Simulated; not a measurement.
Relaxation path of C3H6Ge (intended: SMILES [GeH3][C]1=CC1) (all coordinates scaled by 0.85). Calculation: PBE0/def2-TZVP, restricted.

SMILES: [GeH3][C]1=CC1
```xyz
10

Ge     1.4639     0.0619     0.0431
C     -0.1660     0.0511    -0.0175
C     -1.2389     0.6361    -0.1859
C     -1.2026    -0.5256     0.0676
H      1.9402    -0.7707    -0.8599
H      1.8590    -0.3147     1.2422
H      1.9025     1.2794    -0.2040
H     -1.7138     1.4039    -0.3708
H     -1.3909    -1.0863    -0.6668
H     -1.4534    -0.7351     0.9520
```
Charge 0, spin multiplicity 1.

Energy above the end point at the optimiser's evaluations (trial steps that it rejected included):

```csv
evaluation,kcal/mol
1,227.77
2,46.52
3,4.17
4,8.15
5,0.13
6,0.06
7,0.01
8,0.00
9,0.00
10,0.00
```

Distances along the way (Å):

| evaluation | C2–C4 | C3–C4 | Ge1–C2 |
|---|---|---|---|
| 1 | 1.19 | 1.19 | 1.63 |
| 2 | 1.34 | 1.34 | 1.73 |
| 4 | 1.67 | 1.55 | 1.95 |
| 6 | 1.51 | 1.48 | 1.91 |
| 8 | 1.52 | 1.48 | 1.91 |
| 10 | 1.52 | 1.48 | 1.91 |

Outcome: the intended bonds are there; minimum (Cs). The multiplicity was held at 1; other spin states were not compared, and one may lie lower. Another start of this set ends 28.0 kcal/mol lower at this level (bonds 1 C–C, 2 C–Ge, 6 C–H; Cs).
